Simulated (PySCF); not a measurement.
Cartesian coordinates in Å; atom numbers follow the order of the lines, from 1:
```xyz
21

Zr   -1.593   -1.603    0.021
F    -1.143   -1.140    1.861
F    -1.150   -1.177   -1.828
S     1.255   -1.271    0.113
C     1.810   -1.403   -1.597
C     1.389    0.512    0.413
C     0.484    1.400   -0.422
S    -1.295    1.244   -0.110
C    -1.427    1.813    1.595
H     2.812   -0.965   -1.706
H     1.863   -2.480   -1.810
H     1.081   -0.952   -2.282
H     2.441    0.797    0.254
H     1.185    0.626    1.489
H     0.593    1.191   -1.496
H     0.755    2.457   -0.271
H    -0.953    1.102    2.284
H    -2.502    1.843    1.817
H    -1.011    2.826    1.691
F    -3.482   -1.309    0.047
F    -1.297   -3.493    0.008
```

Level of theory: structure optimised with PBE0-D3(BJ)/def2-SVP, GIAO KT2/pcSseg-1 (def2-TZVP on Zr) shieldings, in PySCF 2.14.0 with density-fitted response routines (gas phase, a single conformation, fast rotation and ring inversion assumed for equivalent nuclei, scalar relativity only through the core potential).

Referencing at the same level of theory: TMS for ¹³C (σ = 183.22 ppm), ¹H (σ = 31.18 ppm); ¹⁹F (σ = 138.57 ppm) vs CFCl3; ³³S (σ = 518.69 ppm) against CS2.

| atoms | nucleus | count | δ (ppm) |
| --- | --- | --- | --- |
| H13/H14/H15/H16 | ¹H | 4 | ? |
| C5/C9 | ¹³C | 2 | 18.6 |
| F2/F3 | ¹⁹F | 2 | 112.7 |
| H10/H11/H12/H17/H18/H19 | ¹H | 6 | 2.19 |
| F20/F21 | ¹⁹F | 2 | 153.2 |
| C6/C7 | ¹³C | 2 | 37.3 |
| S4/S8 | ³³S | 2 | ? |

Q: Estimate the values marked ?.

A: 
- H13/H14/H15/H16: 2.67 ppm, hydrogen on a carbon bonded to C, S
- S4/S8: -19 ppm, sulfur bonded to 2 C, Zr

Zr is described by an effective core potential, so it has no shielding of its own here; spin–orbit effects on the atoms bonded to it, which can be large, are absent, and the values of these neighbours are rough. Shifts are as computed, not scaled to solution data. Of 1313 compounds with measured shifts, 239 miss one by over three times the rms of a fit or turn the order of signals round; such compounds aren't used in these exercises. The averaged H atoms aren't alike in the static structure (σ from 28 to 30 ppm); the average presumes fast exchange among these sites. Unscaled 19F shifts against computed CFCl3 carry errors that often reach 10 to 50 ppm.

Cost: the KT2/pcSseg-1 Zr:def2-TZVP NMR shielding run behind this (21 atoms in its input) needed 44 s on 2 threads of Intel Xeon 6975P-C, with a peak memory of 2 GiB. The host was shared with other jobs, which can slow a run.
